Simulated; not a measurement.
A basis-limit estimate, worked out

An elementary step of CH₆ClNOSi, closed shell (CH₆ClNOSi ([CH3][NH][SiH]([OH])[Cl]) → SiHClO ([O][SiH][Cl]) + CH₅N ([CH3][NH2]) (still joined by a long Si–N bond); Si–N, O–H broken or loosened, N–H formed or tightened). “Start” and “end” are the PBE0-D4/def2-TZVP structures reached by relaxing down either side of its saddle point, with the molecules still in contact.

Basis: def2-TZVPP and def2-QZVPP; cores frozen in the correlated methods.

Energies in eV:

| quantity | end | start |
| --- | --- | --- |
| Hartree–Fock, triple zeta (X = 3) | -25015.32138 | -25016.63486 |
| Hartree–Fock, quadruple zeta (X = 4) | -25016.15823 | -25017.47151 |
| MP2 correlation, X = 3 | -25.81074 | -25.47613 |
| MP2 correlation, X = 4 | -27.87448 | -27.54388 |
| CCSD(T) correlation, X = 3 | -28.02162 | -27.71954 |

(1) Work out the step energy at the basis limit: extrapolate Hartree–Fock as E(X) = E∞ + A exp(−7.88 √X) and the MP2 correlation as E(X) = E∞ + B X^−2.97 (the exponents that Neese and Valeev fitted for def2-TZVPP and QZVPP), then add CCSD(T) − MP2 in triple zeta.

T1 diagnostic: at most 0.014.

Results:

(1) Each step is linear, so take the differences first (end − start): Hartree–Fock 1.31348 (X = 3) and 1.31328 (X = 4); MP2 correlation -0.33461 and -0.33060; CCSD(T) correlation -0.30208.
Two points give E∞ = E(4) + w [E(4) − E(3)], with w = 1/(exp(7.88 (2 − √3)) − 1) = 0.1377 for Hartree–Fock and w = 1/((4/3)^2.97 − 1) = 0.7407 for the correlation.
Hartree–Fock: 1.31328 + 0.1377 × (-0.00020) = 1.3133 eV.
MP2 correlation: -0.33060 + 0.7407 × 0.00401 = -0.3276 eV.
CCSD(T) − MP2: -0.30208 − (-0.33461) = 0.0325 eV.
Sum: 1.3133 + (-0.3276) + 0.0325 = 1.0182 eV, or 23.48 kcal/mol. Plain CCSD(T) in triple zeta gives 1.0114 eV, so the larger basis shifts the result by 0.0068 eV.

Labels in which every atom is bracketed show which atoms are joined, not bond orders.

For scale, one of the runs: CCSD(T)/def2-TZVPP, 261 basis functions, launched by `dft run in.yaml --threads 8 --pin off --events-out ev --progress --plain --max-ram 19148MiB`. Time: 87 s of wall clock on 8 CPU threads of an Arm Neoverse V2; the host was shared. Peak host memory: 6.2 GiB.
